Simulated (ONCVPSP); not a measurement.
Pseudopotentials across the periodic table

Generated with ld1.x 7.5 (TM, RRKJ, ultrasoft, PAW), atompaw 4.2 or ONCVPSP 4.0.1. The cutoff is in Ry: for ld1.x and atompaw files where the sum of valence levels is converged to 10 mRy in a Bessel basis, for ONCV files where the hardest occupied wave has 1 mHa per electron of residual kinetic energy. The error is the largest all-electron minus pseudo excitation energy over each file’s own four to seven test configurations (ionisations up to +4, promotions, holes and added fractions of an electron), all of which were solved. The labels leave out finer settings (local radius, basis sizes, second energies), which also bear on the numbers. Spin-polarised tests are not counted. The rows are a selection from randomly drawn settings: files with unsolved tests, undetermined cutoffs or missed reference levels are left out.

A true bound ghost makes a file unfit for plane-wave use even where its test errors are small: the radial tests pick states by their node count and pass the ghost by.

| element | potential | cutoff (Ry) | largest error (meV) | bound ghosts |
| --- | --- | --- | --- | --- |
| Li | ONCV, PBE, scalar-relativistic, rc 1.25/1.10/1.00 (spd), local d, core correction no, reference 1s2 2s1, qcut 9.1/8.8/10.4, projectors 2/1/0 | 63 | +1252 | none |
| Be | ONCV, PBE, scalar-relativistic, rc 0.70/0.60/0.55 (spd), local smoothed, core correction no, reference 1s2 2s2, qcut 14.9/11.5/20.2, projectors 2/2/2 | 178 | +3.6 | none |
| Cd | ONCV, PBE, scalar-relativistic, rc 2.10/1.15/1.05 (spd), local smoothed, core correction yes, reference 4p6 4d10 5s2, qcut 2.7/12.9/10.9, projectors 3/2/2 | 107 | -35 | s |
| Cd | ONCV, PBE, fully relativistic, rc 1.30/1.10/1.30 (spd), local smoothed, core correction yes, reference 4s2 4p6 4d10 5s1.5, qcut 7.6/6.1/7.8, projectors 2/2/2 | 288 | -2.0 | none |
| Ce | ONCV, PBE, fully relativistic, rc 2.20/2.00/3.75/1.65 (spdf), local smoothed, core correction yes, reference 4f1 5s2 5p6 5d1 6s2, qcut 4.3/4.4/4.9/8.6, projectors 2/2/2/2 | 71 | +590 | none |
| Pt | ONCV, PW91, fully relativistic, rc 1.60/1.35/1.65/1.35 (spdf), local f, core correction no, reference 5s2 5p6 5d9, qcut 6/8.5/5/7.9, projectors 2/2/2/0 | 103 | -20 | s |
| Pb | ONCV, PBEsol, scalar-relativistic, rc 1.95/2.05 (sp), local smoothed, core correction yes, reference 6s2 6p2, qcut 2.7/4.1, projectors 2/2 | 61 | -150 | none |
| Md | ONCV, PBE, scalar-relativistic, rc 2.32/1.50/1.80/1.05 (spdf), local smoothed, core correction yes, reference 5f13 6s2 6p6 7s2, qcut 6.4/5.3/4.6/9.4, projectors 3/2/3/2 | 482 | -13 | none |

Question: Fill in the row for Ac: ONCV, LDA (Perdew-Zunger), scalar-relativistic, rc 3.10/2.00/4.00/3.75 (spdf), local smoothed, core correction no, reference 6s2 6p6 6d1 7s1.5, qcut 3/4.2/3.2/2.9, projectors 2/2/2/3.

Answer: cutoff 32 Ry, largest error -12 meV, bound ghosts: s, p.

Run times: 9 timed runs behind this took 2 to 11 s of wall time each (median 5.5 s), on one thread (processor not recorded).
